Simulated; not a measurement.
Problem. Neutral radium, [Rn] 7s2. Method: non-relativistic Kohn-Sham, PBE, spin-polarised, spherical densities, point nucleus; computed with a radial shooting solver on a logarithmic mesh with Libxc functionals. Every spin shell is full or empty, so the densities are truly spherical. Functionals are evaluated on that one density, not self-consistently. Rank these exchange functionals by their error against the exact value of the orbitals, and give that value: LDA, B88, PBEsol, PW91, PW86, OPTX, SOGGA, EV93, APBE, SCAN, r2SCAN, MVS.

Solution. Exact: -401.304 hartree. From best to worst, with 100 (|E| - |E exact|)/|E exact| (equal figures are ties): SCAN 0.00, PW91 0.00, B88 +0.02, MVS +0.02, APBE +0.19, r2SCAN -0.24, PW86 -0.46, EV93 -0.58, PBEsol -1.77, SOGGA -1.78, OPTX +1.95, LDA -3.69.

Timing: the run behind this took 0.28 s of wall time on one thread (processor not recorded).
